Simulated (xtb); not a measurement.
xtb input (GFN2-xTB):

```bash
xtb mol.xyz --gfn 2 --ohess tight --chrg 0 --uhf 1
```
mol.xyz:
```
3

La     0.68360734    -0.00972647     0.76639760
Cl     1.17663433     0.32743944    -1.63939075
Cl    -1.85292729    -0.32830616     0.87133939
```

Output:

```
-----------------------------------------------------------
     |                   =====================                   |
     |                           x T B                           |
     |                   =====================                   |
     |                         S. Grimme                         |
     |          Mulliken Center for Theoretical Chemistry        |
     |                    University of Bonn                     |
      -----------------------------------------------------------

   xtb is free software: you can redistribute it and/or modify it under
   the terms of the GNU Lesser General Public License as published by
   the Free Software Foundation, either version 3 of the License, or
   (at your option) any later version.

   xtb is distributed in the hope that it will be useful,
   but WITHOUT ANY WARRANTY; without even the implied warranty of
   MERCHANTABILITY or FITNESS FOR A PARTICULAR PURPOSE.  See the
   GNU Lesser General Public License for more details.

   Cite this work as:
   * C. Bannwarth, E. Caldeweyher, S. Ehlert, A. Hansen, P. Pracht,
     J. Seibert, S. Spicher, S. Grimme, WIREs Comput. Mol. Sci., 2020, 11,
     e01493. DOI: 10.1002/wcms.1493

   for GFN2-xTB:
   * C. Bannwarth, S. Ehlert and S. Grimme., J. Chem. Theory Comput., 2019,
     15, 1652-1671. DOI: 10.1021/acs.jctc.8b01176
   for GFN1-xTB:
   * S. Grimme, C. Bannwarth, P. Shushkov, J. Chem. Theory Comput., 2017,
     13, 1989-2009. DOI: 10.1021/acs.jctc.7b00118
   for GFN0-xTB:
   * P. Pracht, E. Caldeweyher, S. Ehlert, S. Grimme, ChemRxiv, 2019, preprint.
     DOI: 10.26434/chemrxiv.8326202.v1
   for GFN-FF:
   * S. Spicher and S. Grimme, Angew. Chem. Int. Ed., 2020, 59, 15665-15673.
     DOI: 10.1002/anie.202004239

   for ALPB and GBSA implicit solvation:
   * S. Ehlert, M. Stahn, S. Spicher, S. Grimme, J. Chem. Theory Comput.,
     2021, 17, 4250-4261. DOI: 10.1021/acs.jctc.1c00471

   for ddCOSMO and CPCM-X implicit solvation:
   * M. Stahn, S. Ehlert, S. Grimme, J. Phys. Chem. A,
     2023, XX, XXXX-XXXX. DOI: 10.1021/acs.jpca.3c04382

   for DFT-D4:
   * E. Caldeweyher, C. Bannwarth and S. Grimme, J. Chem. Phys., 2017,
     147, 034112. DOI: 10.1063/1.4993215
   * E. Caldeweyher, S. Ehlert, A. Hansen, H. Neugebauer, S. Spicher,
     C. Bannwarth and S. Grimme, J. Chem. Phys., 2019, 150, 154122.
     DOI: 10.1063/1.5090222
   * E. Caldeweyher, J.-M. Mewes, S. Ehlert and S. Grimme, Phys. Chem. Chem. Phys.
     2020, 22, 8499-8512. DOI: 10.1039/D0CP00502A

   for sTDA-xTB:
   * S. Grimme and C. Bannwarth, J. Chem. Phys., 2016, 145, 054103.
     DOI: 10.1063/1.4959605

   in the mass-spec context:
   * V. Asgeirsson, C. Bauer and S. Grimme, Chem. Sci., 2017, 8, 4879.
[...]
molecular quadrupole (traceless):
                xx          xy          yy          xz          yz          zz
 q only:       -1.089      -0.621       1.185       2.824       0.499      -0.096
  q+dip:       -1.404      -0.940       0.898       5.455       0.717       0.506
   full:       -3.628      -1.880       4.792       6.971       1.566      -1.163

           -------------------------------------------------
          |                Geometry Summary                 |
           -------------------------------------------------

      molecular mass/u    :      209.8113440
   center of mass at/Å    :        0.3210189      -0.0087622       0.3783613
  moments of inertia/u·Å² :        0.1064797E+03   0.2760833E+03   0.3825629E+03
rotational constants/cm⁻¹ :        0.1583179E+00   0.6105995E-01   0.4406499E-01

 * 2 selected distances

     #   Z          #   Z                                           value/Å
     1  57 La       2  17 Cl                                      2.4824138 (max)
     1  57 La       3  17 Cl                                      2.4822313 (min)

 * 1 distinct bonds (by element types)

   Z      Z             #   av. dist./Å        max./Å        min./Å
  17 Cl  57 La          2     2.4823225     2.4824138     2.4822313

           -------------------------------------------------
          |               Frequency Printout                |
           -------------------------------------------------
 projected vibrational frequencies (cm⁻¹)
eigval :       -0.00    -0.00    -0.00     0.00     0.00     0.00
eigval :       42.97   227.60   264.91
 reduced masses (amu)
   1: 90.96   2: 71.30   3:133.44   4: 47.87   5: 78.92   6: 40.39   7: 53.22   8: 52.65
   9: 60.68
 IR intensities (km·mol⁻¹)
   1:  0.05   2:  0.60   3:  0.87   4:  1.67   5:  0.75   6:  1.03   7:  2.73   8:  8.54
   9: 25.71
 Raman intensities (Ä⁴*amu⁻¹)
   1:  0.00   2:  0.00   3:  0.00   4:  0.00   5:  0.00   6:  0.00   7:  0.00   8:  0.00
   9:  0.00
 output can be read by thermo (or use thermo option).
 writing <g98.out> molden fake output.
 recommended (thermochemical) frequency scaling factor: 1.0
           -------------------------------------------------
          |             Thermodynamic Functions             |
           -------------------------------------------------

c2v symmetry found (for desy threshold:  0.10E+00) used in thermo

          ...................................................
          :                      SETUP                      :
          :.................................................:
          :  # frequencies                           3      :
          :  # imaginary freq.                       0      :
          :  linear?                             false      :
          :  only rotor calc.                    false      :
          :  symmetry                              c2v      :
          :  rotational number                       2      :
          :  scaling factor                  1.0000000      :
          :  rotor cutoff                   50.0000000 cm⁻¹ :
          :  imag. cutoff                  -20.0000000 cm⁻¹ :
          :.................................................:
Note: The following floating-point exceptions are signalling: IEEE_UNDERFLOW_FLAG IEEE_DENORMAL
normal termination of xtb

    mode    ω/cm⁻¹     T·S(HO)/kcal·mol⁻¹    T·S(FR)/kcal·mol⁻¹   T·S(vib)
   ------------------------------------------------------------------------
       1     42.97    -1.52570 ( 35.30%)    -1.10098 ( 64.70%)    -1.25089
       2    227.60    -0.56582 ( 99.77%)    -0.60749 (  0.23%)    -0.56592
       3    264.91    -0.48574 ( 99.87%)    -0.56253 (  0.13%)    -0.48584
   ------------------------------------------------------------------------

   temp. (K)  partition function   enthalpy   heat capacity  entropy
                                   cal/mol     cal/K/mol   cal/K/mol   J/K/mol
 298.15  VIB   11.1                 1151.068      4.875      7.723
         ROT  0.128E+06              888.752      2.981     26.352
         INT  0.142E+07             2039.820      7.856     34.075
         TR   0.294E+28             1481.254      4.968     41.908
         TOT                        3521.0738    12.8244    75.9832   317.9138

       T/K    H(0)-H(T)+PV         H(T)/Eh          T*S/Eh         G(T)/Eh
   ------------------------------------------------------------------------
    298.15    0.561119E-02    0.683111E-02    0.361021E-01   -0.292710E-01
   ------------------------------------------------------------------------

         :::::::::::::::::::::::::::::::::::::::::::::::::::::
         ::                  THERMODYNAMIC                  ::
         :::::::::::::::::::::::::::::::::::::::::::::::::::::
         :: total free energy         -10.443113516636 Eh   ::
         ::.................................................::
         :: total energy              -10.413842538213 Eh   ::
         :: zero point energy           0.001219919299 Eh   ::
         :: G(RRHO) w/o ZPVE           -0.030490897722 Eh   ::
         :: G(RRHO) contrib.           -0.029270978423 Eh   ::
         :::::::::::::::::::::::::::::::::::::::::::::::::::::

optimized geometry written to: xtbopt.xyz

           -------------------------------------------------
          | TOTAL ENERGY              -10.413842538213 Eh   |
          | TOTAL ENTHALPY            -10.407011430612 Eh   |
          | TOTAL FREE ENERGY         -10.443113516636 Eh   |
          | GRADIENT NORM               0.000574000204 Eh/α |
          | HOMO-LUMO GAP               0.180765609312 eV   |
           -------------------------------------------------

------------------------------------------------------------------------
------------------------------------------------------------------------
 total:
 SCF:
 ANC optimizer:
 analytical hessian:
```
